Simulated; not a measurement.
Th5+, configuration [Xe] 4f14 5d10 6s1 6p6 (not the ground configuration).

Calculated with a radial shooting solver on a logarithmic mesh with Libxc functionals: Dirac Kohn-Sham, PBE, spin-unpolarised, spherical densities, finite nucleus; Fermi nuclear charge, rms radius 5.7848 fm.

Energy parts (Ry):
part                        energy
total                  -53033.2252
kinetic                 64130.7737
electron-nucleus      -135790.4188
Hartree                 19541.8658
exchange-correlation     -915.4458

Orbitals (lengths in bohr, moments of r in powers of bohr; r(max) is where P^2 peaks):
| orbital | occ. | eigenvalue (Ry) | <1/r> | <r^2> | r(max) | <r> |
|---|---|---|---|---|---|---|
| 1s1/2 | 2 | -8063.861 | 117.8 | 0.0002787 | 0.008453 | 0.01411 |
| 2s1/2 | 2 | -1496.812 | 29.65 | 0.004121 | 0.05021 | 0.05847 |
| 2p1/2 | 2 | -1443.748 | 29.63 | 0.002849 | 0.03602 | 0.04746 |
| 2p3/2 | 4 | -1191.458 | 22.22 | 0.004017 | 0.04469 | 0.05741 |
| 3s1/2 | 2 | -377.8210 | 10.82 | 0.02664 | 0.1416 | 0.1521 |
| 3p1/2 | 2 | -353.4153 | 10.73 | 0.02397 | 0.1312 | 0.1430 |
| 3p3/2 | 4 | -295.6341 | 8.776 | 0.03013 | 0.1484 | 0.1610 |
| 3d3/2 | 4 | -256.1758 | 8.678 | 0.02268 | 0.1144 | 0.1390 |
| 3d5/2 | 6 | -244.3159 | 8.275 | 0.02432 | 0.1190 | 0.1443 |
| 4s1/2 | 2 | -97.69748 | 4.632 | 0.1243 | 0.3156 | 0.3316 |
| 4p1/2 | 2 | -86.72066 | 4.524 | 0.1243 | 0.3116 | 0.3303 |
| 4p3/2 | 4 | -71.82760 | 3.851 | 0.1524 | 0.3454 | 0.3663 |
| 4d3/2 | 4 | -54.11996 | 3.668 | 0.1530 | 0.3337 | 0.3642 |
| 4d5/2 | 6 | -51.36414 | 3.526 | 0.1621 | 0.3435 | 0.3752 |
| 4f5/2 | 6 | -28.14089 | 3.249 | 0.1587 | 0.2942 | 0.3675 |
| 4f7/2 | 8 | -27.43814 | 3.196 | 0.1634 | 0.2985 | 0.3730 |
| 5s1/2 | 2 | -24.31106 | 2.036 | 0.5443 | 0.6610 | 0.6978 |
| 5p1/2 | 2 | -20.12025 | 1.926 | 0.5949 | 0.6818 | 0.7279 |
| 5p3/2 | 4 | -16.69874 | 1.681 | 0.7290 | 0.7532 | 0.8061 |
| 5d3/2 | 4 | -10.52723 | 1.460 | 0.9369 | 0.8201 | 0.9088 |
| 5d5/2 | 6 | -10.01929 | 1.409 | 0.9941 | 0.8437 | 0.9362 |
| 6s1/2 | 1 | -6.75126 | 0.8895 | 2.487 | 1.399 | 1.496 |
| 6p1/2 | 2 | -5.47546 | 0.8044 | 2.988 | 1.516 | 1.638 |
| 6p3/2 | 4 | -4.80979 | 0.7157 | 3.636 | 1.678 | 1.808 |

The highest occupied level is 6p3/2 at -65.441 eV. The density falls to 0.001 e/bohr^3 at r = 3.39 bohr. The electron density at the nucleus is 5.215e+06 e/bohr^3. Summed over all electrons, <r^2> = 43.35 bohr^2, which gives a Langevin (diamagnetic) susceptibility term of -34.3 x 10^-6 cm^3/mol.

The run behind this took 0.16 s of wall time on one thread (processor not recorded).
